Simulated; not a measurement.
The nuclear charge of the astatine ion At2+ is varied continuously with 83 electrons held in [Hg] 6p3. Method: scalar-relativistic Kohn-Sham, PBE, spin-polarised, spherical densities, finite nucleus; open shells are filled with parallel spins first (spin-orbit coupling, left out, can overturn this in heavy ions); Fermi nuclear charge, rms radius 5.5391 fm; computed with a radial shooting solver on a logarithmic mesh with Libxc functionals. By the Hellmann-Feynman theorem dE/dZ = E(electron-nucleus)/Z, the electronic potential at the nucleus (averaged over a nucleus of fixed radius). The scalar-relativistic energy here is not variational (the density holds large components alone), so the two differ by a part that grows with Z.

| Z | E (hartree) | E(electron-nucleus)/Z (hartree) | HOMO | e(HOMO) (eV) | <r> HOMO (bohr) |
|---|---|---|---|---|---|
| 84.5 | -22520.4637 | -666.718 | 6p | -18.711 | 2.462 |
| 84.75 | -22689.2941 | -669.851 | 6p | -21.320 | 2.400 |
| 85 | -22858.9295 | -672.991 | 6p | -24.017 | 2.343 |
| 85.25 | -23029.3718 | -676.138 | 6p | -26.800 | 2.291 |
| 85.5 | -23200.6229 | -679.292 | 6p | -29.666 | 2.242 |
| 85.75 | -23372.6848 | -682.453 | 6p | -32.613 | 2.196 |
| 86 | -23545.5596 | -685.622 | 6p | -35.639 | 2.153 |

The central difference of E at Z = 85 is -680.155 hartree, to compare with the third column; the second derivative is -12.9 hartree.

Time and hardware: 7 timed runs behind this took 0.38 to 0.39 s of wall time each (median 0.38 s), on one thread (processor not recorded).
